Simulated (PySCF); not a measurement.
C9H9N.
Cartesian coordinates in Å at the PBE0-D3(BJ)/def2-SVP level; atoms count from 1:
```
atom  x, y, z in Å
C1    -3.8385   -0.6485   -1.7159
C2    -3.0742   -0.6911   -0.6130
C3    -1.6732   -0.3333   -0.5906
C4    -0.8984   -0.3727    0.5122
C5     0.5173   -0.0077    0.5236
C6     1.2552   -0.0771    1.7172
C7     2.5999    0.2752    1.7050
C8     3.1746    0.6866    0.5058
C9     2.3609    0.7232   -0.6299
N10    1.0799    0.3901   -0.6280
H11   -3.4229   -0.3317   -2.6774
H12   -4.8947   -0.9265   -1.6932
H13   -3.5183   -1.0128    0.3370
H14   -1.2036   -0.0080   -1.5256
H15   -1.3287   -0.6922    1.4675
H16    0.7689   -0.4048    2.6388
H17    3.1926    0.2289    2.6221
H18    4.2262    0.9731    0.4442
H19    2.7791    1.0419   -1.5925
```

All values: PBE0/pcSseg-1 (PySCF, non-relativistic), on one gas-phase PBE0-D3(BJ)/def2-SVP geometry that isn't relaxed in the solvent. The solvent is an IEF-PCM continuum (cavity from Bondi-type radii × 1.2). Only the electrostatic response of the medium enters.

Gas phase at PBE0/pcSseg-1: HOMO -6.30 eV, LUMO -1.71 eV, dipole 1.68 D.

Question: What does the continuum do to the energy, the frontier levels and the dipole at PBE0/pcSseg-1 in benzene?

Answer: 
```tsv
solvent	ε	E(solvent) − E(gas) (kcal/mol)	polarisation term (kcal/mol)	distortion of the solute (kcal/mol)	HOMO (eV)	LUMO (eV)	dipole (D)
benzene	2.271	-2.42	-2.60	0.18	-6.32	-1.73	2.03
```

The polarisation term is half the interaction of the solute with the surface charges that it induces; the rest is the cost of distorting the solute's density. The sum is the electrostatic part of solvation alone.

Question: Which radius a makes the point-dipole formula ΔE = −[(ε − 1)/(2ε + 1)]·μ²/a³ give the value in benzene, with the gas-phase dipole?

Answer: μ = 0.663 au and |ΔE| = 0.00386 Eh give a = 1.57 Å; the farthest nucleus lies 5.17 Å from the centroid of the nuclei, so such a sphere wouldn't even hold the nuclei. The formula assumes a rigid point dipole at the centre of a sphere.

Question: Give the dipole vector in the frame of the coordinates (D, pointing from negative to positive charge), gas and benzene.

Answer: Gas (0.82, -0.11, 1.47), solvent (0.99, -0.13, 1.76). Its length changes by +20 % and its direction by less than 1°.

Question: Which Mulliken charges (PBE0/pcSseg-1) respond most in benzene (means over atoms taken as equivalent)?

Answer: 
```csv
atoms,environment,gas (e),solvent (e),change
N10,pyridine-type nitrogen,-0.465,-0.480,-0.015
C3,alkene CH carbon,-0.030,-0.041,-0.011
C2,alkene CH carbon,-0.181,-0.192,-0.011
H15,vinylic hydrogen,+0.089,+0.098,+0.009
C5,substituted aromatic carbon,+0.179,+0.169,-0.010
H17,aromatic hydrogen,+0.103,+0.112,+0.009
```

Question: How do the nuclear quadrupole coupling constants eQVzz/h respond in benzene?

Answer: 
```tsv
nucleus	Q (barn)	gas (MHz)	solvent (MHz)	η gas	η solvent
14N at N10	0.02044	-5.26	-5.18	0.28	0.27
```

Of two timed runs behind this (PBE0/pcSseg-1 NMR shielding; inputs of 19 atoms), the shorter took 36 s of wall time and the longer 2 min, on one thread (processor not recorded).
